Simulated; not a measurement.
A set of 12 reactions (substitution), with CCSD(T)/CBS values in kJ/mol:

| reaction | ΔE |
| --- | --- |
| `CC(=N)C=O` + `CB(O)S` → `COB(C)S` + `N=CC=O` | 74.5 |
| `COCCC#N` + `[SH][Sn][SH]` → `C[S][Sn][SH]` + `N#CCCO` | -34.0 |
| `C=COC(C)=O` + `OB(O)Cl` → `C=COB(O)Cl` + `CC(=O)O` | 2.4 |
| `COc1ccc(C(=O)O)cc1` + HBr → `O=C(O)c1ccc(Br)cc1` + CH₃OH | 7.3 |
| `CC(C)I` + `[OH][SnH]([Cl])[Cl]` → `C[O][SnH]([Cl])[Cl]` + `CCI` | 64.6 |
| `CBCS` + `OB[SiH3]` → `COB[SiH3]` + `BCS` | 121.6 |
| `[CH3][In]([CH3])[CH3]` + `N[SiH](N)[SiH3]` → `CN[SiH](N)[SiH3]` + `[CH3][InH][CH3]` | 68.2 |
| `CC(=N)C=O` + `NCBO` → `COBCN` + `N=CC=O` | 94.2 |
| `BC(C)C` + `OB(O)F` → `CC(C)OB(O)F` + BH₃ | 64.4 |
| `CCSS` + `CBO` → `CBOCC` + `SS` | 48.1 |
| `CN(C)[SiH](N)F` + `O=C[SiH](O)O` → `CO[SiH](O)C=O` + `CN[SiH](N)F` | 28.9 |
| `C=CCCCCCCCCCC` + H₂S → `CCCCS` + `C=CCCCCCC` | 4.1 |

Calculated with an electronic-structure code (gas phase, PBE0-D4/def2-TZVP geometries, no zero-point term in ΔE). CCSD(T)/CBS adds triple-zeta CCSD(T) − MP2 to the extrapolated MP2 energy (def2 sets, frozen cores). This one scheme is used for every species. DFT in def2-TZVPP. B3LYP here is the variant with VWN-RPA as its local correlation; programs differ in this. def2 core potentials past Kr. For Br, I, In, Sn outer-core shells are correlated without core-valence functions, which leaves a few kJ/mol of doubt a bond. Scalar relativity is left out up to krypton. Each species was taken in one conformer, which may not be the lowest. Close contacts that the SMILES don't draw, and that count in the energies: S···B 2.15 Å in `CBCS`.

(1) Give the mean, mean absolute and largest difference (level minus CCSD(T)/CBS, kJ/mol) for: PBE-D4, r2SCAN-D4, B3LYP-D4, B2PLYP, PBE, r2SCAN, HF/def2-TZVPP, MP2/def2-TZVPP, SCS-MP2/def2-TZVPP, CCSD/def2-TZVPP, CCSD(T)/def2-TZVPP, SCS-MP2/def2-QZVPP, HF/CBS(def2), MP2/CBS(def2). (Estimate.)

The largest T1 diagnostic in the set is 0.016, for `[SH][Sn][SH]` (customary mark 0.02).

CCSD(T)/CBS is a level of theory with its own doubt, and the functionals carry their triple-zeta basis error, so these figures describe this set and don't rank the functionals.

## Answers

(1) The calculation gave: 
| level | mean | mean absolute | largest |
| --- | --- | --- | --- |
| PBE-D4 | 1.2 | 4.2 | 10.7 |
| r2SCAN-D4 | 1.5 | 3.9 | 11.9 |
| B3LYP-D4 | -3.7 | 5.9 | -10.8 |
| B2PLYP | -3.2 | 4.6 | -13.2 |
| PBE | -0.5 | 5.5 | -17.6 |
| r2SCAN | 0.9 | 4.5 | 11.1 |
| HF/def2-TZVPP | -12.6 | 17.1 | -43.1 |
| MP2/def2-TZVPP | 3.2 | 4.9 | 10.9 |
| SCS-MP2/def2-TZVPP | -1.9 | 2.5 | -7.1 |
| CCSD/def2-TZVPP | -1.9 | 3.8 | 8.0 |
| CCSD(T)/def2-TZVPP | -0.4 | 2.2 | 5.7 |
| SCS-MP2/def2-QZVPP | -1.7 | 2.0 | -8.1 |
| HF/CBS(def2) | -12.9 | 17.6 | -44.6 |
| MP2/CBS(def2) | 3.7 | 6.7 | 11.5 |

Wall-clock times of runs on species here (2 to 36 atoms): PBE-D4/def2-TZVPP single point (46 runs), 0.2 to 8.5 s each on 2 to 11 threads, plus one NVIDIA H100 GPU for 7 of the runs; r2SCAN-D4/def2-TZVPP single point (46 runs), 0.45 to 17 s each on 2 to 11 threads, plus one NVIDIA H100 GPU for 7 of the runs; MP2/def2-QZVPP single point (37 runs), 4.4 to 57 s each on 2 to 11 threads, plus one NVIDIA H100 GPU for 7 of the runs; PBE0-D4/def2-TZVP vibrational analysis (31 runs), 2.9 s to 6 min each on 2 to 4 threads. They ran on various AMD EPYC, Arm Neoverse and Intel Xeon processors (where recorded). Some hosts and some GPUs were shared, and the program was a development build.
